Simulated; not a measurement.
Reactions of BH₅O₄Si (`BO[Si](O)(O)O`).

Gas-phase electronic energies from the program, PBE0-D4/def2-TZVP geometries. CCSD(T)/CBS adds triple-zeta CCSD(T) − MP2 to the extrapolated MP2 energy (def2 sets, frozen cores). This one scheme is used for every species. For Se, Ti outer-core shells are correlated without core-valence functions, which leaves a few kJ/mol of doubt a bond. Scalar relativity is left out up to krypton. One conformer a species, not always the lowest. Close contacts that the SMILES don't draw, and that count in the energies: Cl···B 2.15 Å in `BC(F)Cl`.

**Question.** Order these by ΔE at CCSD(T)/CBS, lowest first. (An estimate is asked.)
A. `BO[Si](O)(O)O` + `C[O][Ti]([OH])([O]C)[O]C` → `C[O][Ti]([O]C)([O]C)[O][Si](O)(O)O` + `BO`
B. `BO[Si](O)(O)O` + `CC[SeH]` → `B[Se]CC` + `O[Si](O)(O)O`
C. `BO[Si](O)(O)O` + `FCCl` → `BC(F)Cl` + `O[Si](O)(O)O`
D. `BO[Si](O)(O)O` + `[NH2][AlH2]` → `B[NH][AlH2]` + `O[Si](O)(O)O`
E. `BO[Si](O)(O)O` + H₂S → `O[Si](O)(O)S` + `BO`
F. `BO[Si](O)(O)O` + H₂ → `O[SiH](O)O` + `BO`
G. `BO[Si](O)(O)O` + `OC[SiH2]Cl` → `BOC[SiH2]Cl` + `O[Si](O)(O)O`
H. `BO[Si](O)(O)O` + `[OH][AlH2]` → `O[Si](O)(O)[O][AlH2]` + `BO`

**Answer.** A (-11.3 kcal/mol), H (-8.4 kcal/mol), G (-4.6 kcal/mol), D (+0.4 kcal/mol), B (+6.2 kcal/mol), E (+10.3 kcal/mol), F (+20.9 kcal/mol), C (+28.5 kcal/mol).

Largest T1 diagnostic: 0.022, for `C[O][Ti]([OH])([O]C)[O]C`.

Wall times of runs on species here (2 to 24 atoms): PBE0-D4/def2-TZVP relaxation (18 runs), 0.15 s to 3.8 min each on 2 to 11 threads, plus one NVIDIA H100 GPU for 2 of the runs; PBE0-D4/def2-TZVP vibrational analysis (15 runs), 0.15 s to 6 min each on 2 to 4 threads. They ran on various AMD EPYC and Arm Neoverse processors (where recorded). Some hosts and some GPUs were shared with other jobs. The program was a development build.
